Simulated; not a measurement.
Consider the substitution at a C–C bond: `C/C=C\CCC` + `[OH][AlH][I]` → `CC[O][AlH][I]` + `C/C=C\C`.

Gas-phase electronic energies from the program, PBE0-D4/def2-TZVP geometries. CCSD(T)/CBS is the MP2 limit (def2-TZVPP, def2-QZVPP) plus CCSD(T) − MP2 in def2-TZVPP, frozen cores. Double bonds are as drawn, so ΔE can hold a change between cis and trans. def2 core potentials past Kr. For I outer-core shells are correlated without core-valence functions, which leaves a few kJ/mol of doubt a bond. Each species was taken in one conformer, which may not be the lowest.

| species | MP2/CBS(def2) energy (Eh) |
| --- | --- |
| `C/C=C\CCC` | -235.42240 |
| `[OH][AlH][I]` | -615.94452 |
| `CC[O][AlH][I]` | -694.41189 |
| `C/C=C\C` | -156.93501 |

Task: Work out ΔE.

Result: ΔE = (-694.41189) + (-156.93501) − (-235.42240) − (-615.94452) = 0.02002 Eh = +12.6 kcal/mol. CCSD(T)/CBS gives +10.9 kcal/mol.

Largest T1 diagnostic among the species: 0.010.

In def2-TZVPP, CCSD(T) changes the Hartree–Fock value by +3.6 kcal/mol (the triples alone add +0.3 kcal/mol) and MP2 changes it by +5.2 kcal/mol. The D4 term adds +0.9 kcal/mol with B3LYP and +0.6 kcal/mol with PBE0; it sums over pairs of atoms, weighted by their polarisabilities, and B3LYP, whose exchange is more repulsive, gets the larger term.

B3LYP here is the variant with VWN-RPA as its local correlation; programs differ in this.

Wall-clock times of runs on species here (5 to 18 atoms): PBE0-D4/def2-TZVPP single point (4 runs), 1.6 to 4.5 s each on 2 to 4 threads, plus one NVIDIA H100 GPU for one of the runs; PBE0-D4/def2-TZVP vibrational analysis (2 runs), 38 to 96 s each on 2 to 4 threads. They ran on various AMD EPYC, Arm Neoverse and Intel Xeon processors. The hosts and some GPUs were shared, and the program was a development build.
